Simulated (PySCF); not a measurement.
From one molecule to another.

First species: C₅H₉ClSi.
SMILES: `Cl[Si@@H]1CC=CCC1`

Second species: C₈H₁₄N₂.
SMILES: `C#CCN(CCC)/N=C/C`

Levels: PBE0/pcSseg-1 for HOMO energy, LUMO energy and HOMO–LUMO gap. Geometries: GFN2-xTB. Each species is one conformer at its optimised geometry, gas phase, non-relativistic unless stated; the electronic structure was computed with PySCF and density fitting.

Dipoles, sizes and rotational constants follow the conformer. The torsions of the flexible species, by atom-mapped SMILES:
- `[CH:1]#[C:2][CH2:3][N:4]([CH2:5][CH2:6][CH3:7])/[N:8]=[CH:9]/[CH3:10]`: C2–C3–N4–C5 92°, C3–N4–C5–C6 -66°, N4–C5–C6–C7 -65°, C3–N4–N8–C9 -5°

The conformers of `Cl[Si@@H]1CC=CCC1` aren't listed.

```csv
property,column X,column Y
HOMO energy,-5.82 eV,-7.24 eV
LUMO energy,0.69 eV,0.40 eV
HOMO–LUMO gap,6.51 eV,7.64 eV
```

Task: Which column belongs to which species?

Result: Column X is the second species and column Y the first. The first has 16 atoms and 70 electrons, the second 24 and 76.

Task: How does each property change from the first species to the second?

Result: HOMO energy +1.42 eV; LUMO energy +0.29 eV; HOMO–LUMO gap -1.13 eV.

Of two timed runs behind this (PBE0/pcSseg-1 NMR shielding; inputs of 16 to 24 atoms), the shorter took 28 s of wall time and the longer 67 s, on one thread of Arm Neoverse V1. The hosts were shared with other jobs, which can slow a run.
